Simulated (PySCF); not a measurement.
C₂H₆AlCl, charge +1, doublet, geometry from GFN2-xTB (such geometries of metal compounds can be far from the true shape) (a state made from the parent by changing its charge; the spin is typed, not shown lowest). Base run: HF/STO-3G (PySCF).

The PySCF input:
```python
from pyscf import gto, scf

mol = gto.Mole()
mol.atom = '''
    Al    0.091244   -0.104779    0.096178
    C     1.983315   -0.847047   -0.125519
    H     1.975511   -1.925332    0.039993
    H     2.631427   -0.352767    0.600482
    H     2.278661   -0.598749   -1.147671
    C    -0.336721   -1.043797    1.861153
    H    -0.491636   -2.104434    1.655017
    H    -1.254391   -0.577458    2.227328
    H     0.490321   -0.906274    2.559179
    Cl   -0.982096    1.127777   -1.035203
'''
mol.basis = 'sto-3g'
mol.charge = 1
mol.spin = 1
mol.verbose = 4
mol.build()

mf = scf.UHF(mol)
mf.kernel()
```

Variants of this job, named by their change:

```csv
change,ΔE vs base (kcal/mol),<S^2>,SCF cycles
base,0.000,0.820,10
charge = 2; multiplicity = 1,362.0,0.000,11
charge = 1; multiplicity = 4,185.7,3.765,11
reference = restricted open-shell,7.84,0.750,9
charge = 3; multiplicity = 2,871.6,0.969,16
charge = 0; multiplicity = 1,-151.4,0.000,8
charge = 1; multiplicity = 6,332.1,8.761,17
charge = 2; multiplicity = 3,345.7,2.040,13
```

Open shells are given as the SCF converged; they aren't shown to be the lowest states, and a large step between rows can be another state.

All states are at the same geometry, so the differences are vertical. Another spin state of an ion may lie lower. Anions depend strongly on diffuse functions, and one that lies above the neutral species isn't bound at this level. A row whose <S^2> is well above S(S+1) is a mixture of spin states.
